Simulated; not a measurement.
Values are calculated unless marked as measured or tabulated.
Species: the radon ion Rn2+. Configuration: [Xe] 4f14 5d10 6p6 6s(up 0, down 0) (not the ground configuration).

Code: a radial shooting solver on a logarithmic mesh with Libxc functionals. Model: scalar-relativistic Kohn-Sham, PBE, spin-polarised, spherical densities, point nucleus.

Energy parts (hartree):
| part | energy |
|---|---|
| total | -23554.2537 |
| kinetic | 27033.6084 |
| electron-nucleus | -59048.6945 |
| Hartree | 8879.5782 |
| exchange-correlation | -418.7458 |

Orbitals (lengths in bohr, moments of r in powers of bohr):
orbital	occ.	eigenvalue (hartree)	<1/r>	<r^2>	<r^4>	<r>
1s	2	-3626.299	109.5	0.0003147	2.776e-07	0.01503
2s	2	-661.0332	25.75	0.004747	0.00003926	0.06322
2p	6	-560.3896	22.18	0.004119	0.00003376	0.05800
3s	2	-162.7737	9.526	0.03045	0.001397	0.1631
3p	6	-134.3289	8.505	0.03196	0.001599	0.1660
3d	10	-107.1473	7.949	0.02652	0.001228	0.1506
4s	2	-39.46654	4.126	0.1434	0.02950	0.3565
4p	6	-30.15745	3.680	0.1654	0.04010	0.3816
4d	10	-19.95164	3.318	0.1832	0.05224	0.3987
4f	14	-8.82880	2.951	0.1962	0.07181	0.4071
5s	2	-8.27062	1.792	0.6600	0.6172	0.7683
5p	6	-5.55282	1.545	0.8489	1.046	0.8692
5d	10	-2.54383	1.230	1.300	2.653	1.067
6s	0	-1.56183	0.7268	3.559	18.30	1.785
6p	6	-0.97150	0.5785	5.436	43.74	2.201

The highest occupied level is 6p at -26.436 eV. The configuration is held as typed, so some empty levels lie below it. Summed over all electrons, <r^2> = 58.43 bohr^2, which gives a Langevin (diamagnetic) susceptibility term of -46.3 x 10^-6 cm^3/mol. The density falls to 0.001 e/bohr^3 at r = 4.08 bohr.

Cost: the calculation behind this took 0.41 s (wall time) on one thread (processor not recorded).
